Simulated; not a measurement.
All-electron atom: Np3+ in [Rn] 5f4. All-electron calculation, Dirac Kohn-Sham, XLYP, spin-unpolarised, spherical densities, finite nucleus; open shells fill j = l - 1/2 first; Fermi nuclear charge, rms radius 5.7436 fm. Program: a radial shooting solver on a logarithmic mesh with Libxc functionals.

Radial electron density D(r) = 4 pi r^2 rho(r):

| r (bohr) | D(r) (e/bohr) |
|---|---|
| 0.001579 | 42.89 |
| 0.001838 | 51.14 |
| 0.002139 | 60.48 |
| 0.002491 | 70.86 |
| 0.0029 | 82.13 |
| 0.003376 | 94.00 |
| 0.00393 | 106.1 |
| 0.004575 | 117.7 |
| 0.005326 | 128.3 |
| 0.00625 | 137.2 |
| 0.007276 | 142.9 |
| 0.00847 | 145.2 |
| 0.009861 | 143.9 |
| 0.01148 | 139.7 |
| 0.01336 | 134.0 |
| 0.01556 | 128.9 |
| 0.01811 | 127.1 |
| 0.02108 | 130.8 |
| 0.02455 | 140.7 |
| 0.02858 | 155.3 |
| 0.03353 | 170.8 |
| 0.03904 | 179.7 |
| 0.04545 | 178.6 |
| 0.05291 | 167.7 |
| 0.06159 | 153.6 |
| 0.0717 | 145.9 |
| 0.08348 | 151.0 |
| 0.09718 | 165.3 |
| 0.1131 | 175.5 |
| 0.1317 | 168.3 |
| 0.1546 | 142.2 |
| 0.1799 | 116.8 |
| 0.2095 | 108.8 |
| 0.2439 | 118.4 |
| 0.2839 | 127.2 |
| 0.3305 | 117.5 |
| 0.3847 | 90.54 |
| 0.4479 | 62.66 |
| 0.5214 | 46.68 |
| 0.607 | 41.47 |
| 0.7067 | 38.22 |
| 0.8293 | 31.44 |
| 0.9654 | 23.49 |
| 1.124 | 17.23 |
| 1.308 | 13.24 |
| 1.523 | 10.29 |
| 1.773 | 7.405 |
| 2.064 | 4.615 |
| 2.403 | 2.409 |
| 2.798 | 1.034 |
| 3.257 | 0.3603 |
| 3.822 | 0.09324 |
| 4.45 | 0.01956 |
| 5.18 | 0.003035 |
| 6.03 | 0.0003521 |

D(r) has 4 maxima, at r = 0.00868, 0.0416, 0.116, 0.286 bohr, and minima at 0.0178, 0.0729, 0.204 bohr, inside which lie 2.08, 10.86, 30.10 electrons.

Cost: the calculation behind this took 0.16 s on one thread (processor not recorded).
